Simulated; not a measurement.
Geometry optimisation, UHF/6-31G.

Input file:

```yaml
crystal:
  periodic: [false, false, false]
  atoms:
    - { symbol: B, position_ang: [-0.4672, 0.714, -0.7764] }
    - { symbol: C, position_ang: [0.5993, 0.233, 0.1713] }
    - { symbol: B, position_ang: [-0.0517, -1.1979, 0.1702] }
    - { symbol: O, position_ang: [-0.8033, -0.6565, -0.8943] }
    - { symbol: H, position_ang: [-1.171, 1.7284, -0.7073] }
    - { symbol: H, position_ang: [0.5644, 0.7371, 1.1683] }
    - { symbol: H, position_ang: [1.636, 0.2605, -0.2927] }
    - { symbol: H, position_ang: [-0.2143, -1.8757, 1.1049] }
magnetization:
  spin_polarized: true
basis:
  gaussian: { orbitals: "6-31G" }
hamiltonian:
  xc: hf
relax:
  f_tol: 0.02
  max_steps: 40
```

Launched with:

```bash
$ dft run input.yaml --threads 1 --pin off --max-ram 2048MiB --backend cpu --events-out ev --progress --plain --runs-dir out
```

Task: Where does it end, and by what steps?

Result: The run converged. Limits of this set-up: no polarisation functions. After 7 steps the energy has fallen by 2.069 eV; H5 moved furthest, 0.54 Å.

| step | energy less start (eV) | largest force component (eV/Å) | accepted |
| --- | --- | --- | --- |
| 0 | 0.0000 | 6.719 | yes |
| 1 | -1.7784 | 1.252 | yes |
| 2 | -1.8961 | 1.533 | yes |
| 3 | -1.9985 | 0.549 | yes |
| 4 | -2.0564 | 0.266 | yes |
| 5 | -2.0677 | 0.057 | yes |
| 6 | -2.0685 | 0.033 | yes |
| 7 | -2.0686 | 0.003 | yes |

```xyz
8
Properties=species:S:1:pos:R:3
B -0.585 0.694 -0.623
C 0.670 0.316 0.299
B -0.132 -1.071 0.266
O -1.179 -0.594 -0.566
H -1.028 1.614 -1.211
H 0.756 0.819 1.256
H 1.649 0.331 -0.168
H -0.059 -2.166 0.692
```

Whether the end is a true minimum wasn't checked by a vibrational analysis.

Time of the run: 7.1 s on 1 CPU thread of a shared host.
